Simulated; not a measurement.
Reactions of C₂H₇SSb (`C[S][SbH][CH3]`).

Program: an electronic-structure code. Geometries: PBE0-D4/def2-TZVP. ΔE: electronic, gas phase. CBS: MP2 limit from def2 TZ/QZ plus the TZ coupled-cluster correction, frozen cores. DFT in def2-TZVPP. def2 core potentials past Kr. For As, Ga, In, Sb, Sn outer-core shells are correlated without core-valence functions, which leaves a few kJ/mol of doubt a bond. Scalar relativity is left out up to krypton. One conformer a species, not always the lowest. Close contacts that the SMILES don't draw, and that count in the energies: H···B 1.38 Å in `B[SiH2][SbH][CH3]`.

```csv
reaction,CCSD(T)/CBS(def2) (eV)
`C[S][SbH][CH3]` + `[CH3][Sn][CH3]` → `C[S][SbH2]` + `C[CH2][Sn][CH3]`,0.45
`C[S][SbH][CH3]` + `S=CS` → `CSC=S` + `[CH3][SbH][SH]`,?
`C[S][SbH][CH3]` + `B[SiH2]CF` → `B[SiH2][SbH][CH3]` + `CSCF`,-0.24
`C[S][SbH][CH3]` + `BSC(O)O` → `BSC(O)OC` + `C[S][SbH2]`,0.74
`C[S][SbH][CH3]` + `[SiH3]SS` → `[CH3][SbH][SiH3]` + `CSSS`,0.81
`C[S][SbH][CH3]` + `[F][ZnH]` → `[CH3][SbH2]` + `C[S][Zn][F]`,-0.21
`C[S][SbH][CH3]` + `[OH][GaH][OH]` → `C[O][GaH][OH]` + `C[S][SbH2]`,?
`C[S][SbH][CH3]` + `N[AsH2]` → `[CH3][SbH][NH2]` + `CS[AsH2]`,0.07
`C[S][SbH][CH3]` + `C[O][In]([OH])[SH]` → `C[O][In]([SH])[O]C` + `[CH3][SbH][SH]`,?
```

Fill in the missing values. (Best estimate.)

The program gave: `C[S][SbH][CH3]` + `S=CS` → `CSC=S` + `[CH3][SbH][SH]`: -0.09 eV; `C[S][SbH][CH3]` + `[OH][GaH][OH]` → `C[O][GaH][OH]` + `C[S][SbH2]`: +0.96 eV; `C[S][SbH][CH3]` + `C[O][In]([OH])[SH]` → `C[O][In]([SH])[O]C` + `[CH3][SbH][SH]`: +0.54 eV.

Largest T1 diagnostic: 0.018, for `[F][ZnH]`.

Wall times of runs on species here (3 to 13 atoms): PBE0-D4/def2-TZVPP single point (25 runs), 0.81 to 6 s each on 2 to 4 threads, plus one NVIDIA H100 GPU for 2 of the runs; PBE0-D4/def2-TZVP vibrational analysis (21 runs), 9.5 s to 3.1 min each on 2 to 4 threads, plus one NVIDIA H100 GPU for 2 of the runs. They ran on various AMD EPYC, Arm Neoverse and Intel Xeon processors (where recorded). Some hosts and some GPUs were shared with other jobs. The program was a development build.
